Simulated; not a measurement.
Cost and result for the atomization energy of `CC(C)[NH][GaH][F]` (15 atoms, 14 bonds).

```xyz
15

C     1.168   -0.160   -0.841
C     0.393    0.556    0.247
C     0.796    0.054    1.626
N    -1.033    0.412    0.038
Ga   -1.965   -0.474   -1.226
F    -3.692   -0.325   -0.903
H     0.911    0.222   -1.832
H     2.242   -0.027   -0.699
H     0.959   -1.235   -0.821
H     0.656    1.624    0.190
H     1.860    0.225    1.812
H     0.233    0.568    2.410
H     0.595   -1.017    1.713
H    -1.587    0.854    0.757
H    -1.537   -1.277   -2.471
```

Charge 0, multiplicity 1. Correlated methods include outer-core shells of Ga, which these sets cover unevenly. Scalar relativity is left out up to krypton. The structure was optimised at the PBE0-D4/def2-TZVP level. It is one conformer, not always the lowest. Program: an electronic-structure code. All runs use 2 threads of an AMD EPYC 7R13 on a shared host and a share of an NVIDIA H100 80 GB. Times are those of one run each, without the atoms' runs, and a repeat can differ threefold. Electronic energies, without spin–orbit coupling; frozen cores. CCSD(T)/CBS adds CCSD(T) − MP2 in def2-TZVPP to the MP2 limit, and its time is that of the two runs behind it. T1 = 0.013. With those shells the extrapolation isn't a true limit. B3LYP takes the VWN-RPA correlation (the form of Gaussian; ORCA's B3LYP/G).

CCSD(T)/CBS is a level of theory with its own doubt, some kJ/mol a heavy atom from the limit and from the frozen cores, so smaller differences don't rank the functionals.

```csv
level,functions,wall time,atomization (kcal/mol),difference from CCSD(T)/CBS,per bond
PBE0-D4/def2-TZVPP,329,9.5 s,1325.1,-1.1,-0.1
r2SCAN-D4/def2-TZVPP (with forces),329,11 s,1324.7,-1.5,-0.1
B3LYP-D4/def2-TZVPP (with forces),329,15 s,1321.2,-5.0,-0.4
ωB97X-V/def2-TZVPP,329,15 s,1327.7,1.5,0.1
MP2/def2-QZVPP,644,21 s,1332.6,6.4,0.5
B2PLYP/def2-TZVPP,329,22 s,1310.0,-16.2,-1.2
PBE-D4/def2-TZVPP (with forces),329,24 s,1345.9,19.7,1.4
CCSD(T)/def2-TZVPP,329,27 s,1296.3,-29.9,-2.1
ωB97M-V/def2-TZVPP (with forces),329,38 s,1324.7,-1.5,-0.1
CCSD(T)/CBS(def2),–,48 s,1326.2,0.0,0.0
```

The D4 term adds +12.3 kcal/mol with B3LYP and +6.5 kcal/mol with PBE0; it sums over pairs of atoms, weighted by their polarisabilities, and B3LYP, whose exchange is more repulsive, gets the larger term. In def2-TZVPP, CCSD(T) changes the Hartree–Fock value by +329.7 kcal/mol (the triples alone add +18.0 kcal/mol) and MP2 changes it by +348.3 kcal/mol; breaking electron pairs costs correlation energy, which Hartree–Fock lacks. From PBE to PBE0 (25 % exact exchange), in def2-TZVPP and without D4, the atomization energy moves by −19.6 kcal/mol: exact exchange takes away binding that semilocal exchange gives to molecules.
